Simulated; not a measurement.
H2AlClSi, SMILES `[AlH2][Si]Cl` (charge 0, multiplicity 3).

Cartesian coordinates (Å):
```xyz
5

Al    -0.9381     0.0480     0.0046
Si     1.2407    -0.9766    -0.0140
Cl     2.8807     0.2762    -0.0069
H     -1.0394     1.6271     0.0291
H     -2.1439    -0.9746    -0.0127
```
Charge 0, spin multiplicity 3.

Frozen-core energies in 6-31g from the program at a geometry from PBE0-D3(BJ)/def2-TZVP; the HF reference has <S^2> = 2.01 and the T1 diagnostic is 0.023.

| level | energy (Ha) |
|---|---|
| HF | -991.37661 |
| MP2 | -991.47869 |
| CCSD | -991.50662 |

Problem. Estimate the energies of CCSD(T) and CCSDT(Q), and give each level's difference from CCSDT(Q).

Solution. 
```tsv
level	energy (Ha)	difference from CCSDT(Q) (mHa)
MP2	-991.47869	32.03
CCSD	-991.50662	4.10
CCSD(T)	-991.50964	1.08
CCSDT(Q)	-991.51072	0.00
```
